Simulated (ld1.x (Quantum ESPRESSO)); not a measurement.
Scattering properties, TM semilocal potential for Be (Z = 4)

```json
{"Element": "beryllium (Be)", "Generator": "ld1.x (Quantum ESPRESSO) 7.5", "Type": "norm-conserving Troullier–Martins (semilocal form)", "Functional": "PBE", "Relativity": "scalar-relativistic", "Frozen core": "none", "Valence charge": "4", "Reference configuration": "1s2 2s1.75 2p0.25", "Partial waves": "1s (bound): rc 0.30 bohr; 2p (bound): rc 3.25 bohr", "Local potential": "the p channel", "Core correction": "none"}
```

Occupied shells without a wave of their own: 2s. They enter only through the test configuration that unscreens the potential.

The phase is arctan(r·u′/u) with u = r·R(r), unwrapped; energies in Ry, scanned from -10 to 5 Ry. A pole is an energy at which the radial function vanishes at the test radius. The pseudo phase is shifted by a multiple of π to meet the all-electron one at the reference energy, and phase errors are pseudo minus all-electron; the curves can meet again beyond the range given. Levels narrower than the energy grid can be missing from the lists of poles.

```csv
channel,radius (bohr),reference energy (Ry),"poles, all-electron","poles, pseudo",unbroken range about the reference energy with phases within 0.05 rad,phase error 1 Ry above the reference energy (rad)
s,3.56,-7.83,"-0.11, 2.95","-0.11, 2.96",the whole range,+0.000
p,3.56,-0.16,"0.20, 2.74","0.21, 3.19",below 0.7,+0.072
```

A Bessel basis up to 400 Ry misses an occupied level by 0.03 Ry, so cutoffs and ghosts were not judged.

Phases in the p channel:

| E (Ry) | all-electron | pseudo |
| --- | --- | --- |
| -10.00 | 1.481 | 1.481 |
| -9.76 | 1.480 | 1.480 |
| -9.52 | 1.479 | 1.479 |
| -9.28 | 1.478 | 1.478 |
| -9.04 | 1.476 | 1.476 |
| -8.80 | 1.475 | 1.475 |
| -8.56 | 1.474 | 1.474 |
| -8.32 | 1.472 | 1.472 |
| -8.08 | 1.471 | 1.471 |
| -7.84 | 1.469 | 1.469 |
| -7.60 | 1.468 | 1.468 |
| -7.36 | 1.466 | 1.466 |
| -7.12 | 1.464 | 1.464 |
| -6.88 | 1.462 | 1.462 |
| -6.64 | 1.460 | 1.460 |
| -6.40 | 1.458 | 1.458 |
| -6.16 | 1.456 | 1.456 |
| -5.92 | 1.454 | 1.454 |
| -5.68 | 1.451 | 1.451 |
| -5.44 | 1.448 | 1.448 |
| -5.20 | 1.445 | 1.446 |
| -4.96 | 1.442 | 1.442 |
| -4.72 | 1.439 | 1.439 |
| -4.48 | 1.435 | 1.435 |
| -4.24 | 1.431 | 1.431 |
| -4.00 | 1.427 | 1.427 |
| -3.76 | 1.422 | 1.422 |
| -3.52 | 1.417 | 1.417 |
| -3.28 | 1.411 | 1.411 |
| -3.04 | 1.404 | 1.404 |
| -2.80 | 1.397 | 1.397 |
| -2.56 | 1.388 | 1.388 |
| -2.32 | 1.377 | 1.378 |
| -2.08 | 1.365 | 1.366 |
| -1.84 | 1.350 | 1.351 |
| -1.60 | 1.331 | 1.332 |
| -1.36 | 1.306 | 1.307 |
| -1.12 | 1.270 | 1.272 |
| -0.88 | 1.213 | 1.216 |
| -0.64 | 1.105 | 1.108 |
| -0.40 | 0.789 | 0.795 |
| -0.16 | -0.671 | -0.671 |
| 0.08 | -1.447 | -1.442 |
| 0.32 | -1.651 | -1.638 |
| 0.56 | -1.780 | -1.753 |
| 0.80 | -1.933 | -1.871 |
| 1.04 | -2.236 | -2.054 |
| 1.28 | -3.135 | -2.476 |
| 1.52 | -4.093 | -3.476 |
| 1.76 | -4.409 | -4.160 |
| 2.00 | -4.542 | -4.409 |
| 2.24 | -4.617 | -4.527 |
| 2.48 | -4.669 | -4.597 |
| 2.72 | -4.710 | -4.645 |
| 2.96 | -4.745 | -4.682 |
| 3.20 | -4.780 | -4.713 |
| 3.44 | -4.818 | -4.741 |
| 3.68 | -4.865 | -4.769 |
| 3.92 | -4.933 | -4.799 |
| 4.16 | -5.052 | -4.835 |
| 4.40 | -5.339 | -4.882 |
| 4.64 | -6.300 | -4.952 |
| 4.88 | -7.251 | -5.081 |

Timing: the run behind this needed 0.79 s on one thread (processor not recorded).
